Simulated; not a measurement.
Species: In22P22H42 nanodot, charge 0, multiplicity 1, gas phase. Level: PBE-D3(BJ)/def2-SVP. def2 core potentials replace the inner electrons of In. The geometry has C3v symmetry (within 0.05 Å) and had no frequency check at the DFT level, so a distortion to lower symmetry isn't ruled out. 1 Ha = 27.2114 eV.

```tsv
state (all at the geometry of the parent)	total energy (Ha)
parent, N electrons	-11713.48416
N − 1 electrons	-11713.24327
N + 1 electrons	-11713.54694
```

The Kohn–Sham HOMO–LUMO gap of the parent is 2.51 eV, and the atom farthest from the centroid lies 8.0 Å from it.

Q: Work out the vertical ionisation energy, the vertical electron affinity and the fundamental gap. Read what the fundamental gap exceeds the Kohn–Sham gap by as a charging energy e²/C, and give C and the radius of a conducting sphere of that capacitance.

A: IE = E(N − 1) − E(N) = 0.24089 Ha = 6.55 eV. EA = E(N) − E(N + 1) = 0.06278 Ha = 1.71 eV. Both are measured against an electron at rest far away. Fundamental gap IE − EA = 4.84 eV. The basis has no diffuse functions, which puts the anion too high, so the affinity is too small and the gap too large. Charging energy U = 4.84 − 2.51 = 2.33 eV. C = e²/U = 0.1602 aF·eV / 2.33 eV = 0.069 aF. A sphere has C = 4πε₀R, so R = 14.40 eV·Å / U = 6.2 Å, against 8.0 Å to the farthest nucleus. The reading is a model: it holds as far as a semilocal functional adds the electron as a classical charge, and a dielectric around the species lowers U.
